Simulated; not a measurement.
The berkelium ion Bk3+, configuration [Rn] 5f7.5 7s0.5 (fractional occupations, a model configuration).

Method: scalar-relativistic Kohn-Sham, PBE, spin-polarised, spherical densities, point nucleus; open shells are filled with parallel spins first (spin-orbit coupling, left out, can overturn this in heavy ions); computed with a radial shooting solver on a logarithmic mesh with Libxc functionals.

Energy parts (eV):
total: -872830.61
kinetic: 1054345.14
electron-nucleus: -2232242.84
Hartree: 319198.75
exchange-correlation: -14131.66

Orbitals (lengths in bohr, moments of r in powers of bohr):
orbital  occ.  eigenvalue (eV)      <r^2>      <r>
1s up       1        -132404.7  0.0002237  0.01257
1s down     1        -132404.7  0.0002237  0.01257
2s up       1        -25296.19   0.003321  0.05275
2s down     1        -25296.16   0.003321  0.05275
2p up       3        -20571.76   0.003069  0.05000
2p down     3        -20571.74   0.003069  0.05000
3s up       1        -6518.510    0.02130   0.1363
3s down     1        -6517.659    0.02130   0.1363
3p up       3        -5224.804    0.02341   0.1420
3p down     3        -5223.903    0.02340   0.1419
3d up       5        -4201.093    0.01958   0.1295
3d down     5        -4200.384    0.01958   0.1295
4s up       1        -1735.527    0.09718   0.2935
4s down     1        -1734.982    0.09720   0.2935
4p up       3        -1314.294     0.1153   0.3188
4p down     3        -1313.845     0.1153   0.3188
4d up       5        -924.7722     0.1250   0.3298
4d down     5        -924.2702     0.1250   0.3298
4f up       7        -523.5619     0.1203   0.3215
4f down     7        -522.7502     0.1202   0.3214
5s up       1        -420.0145     0.4037   0.6011
5s down     1        -417.3728     0.4017   0.5996
5p up       3        -286.8818     0.5185   0.6799
5p down     3        -283.4522     0.5155   0.6778
5d up       5        -155.9185     0.7036   0.7876
5d down     5        -151.8438     0.7003   0.7854
6s up       1         -86.7337      1.883    1.300
6s down     1         -83.0104      1.921    1.312
6p up       3         -53.9494      2.853    1.596
6p down     3         -51.1861      2.944    1.621
5f up       7         -36.5147      1.528    1.130
5f down   0.5         -32.4588      1.612    1.155
7s up     0.5         -25.0768      9.898    2.987
7s down     0         -23.8434      10.04    3.009

The highest occupied level is 7s up at -25.077 eV. The density falls to 0.001 e/bohr^3 at r = 3.75 bohr. Spin moment in Bohr magnetons: 7.

Timing: the run behind this needed 0.42 s of wall time on one thread (processor not recorded).
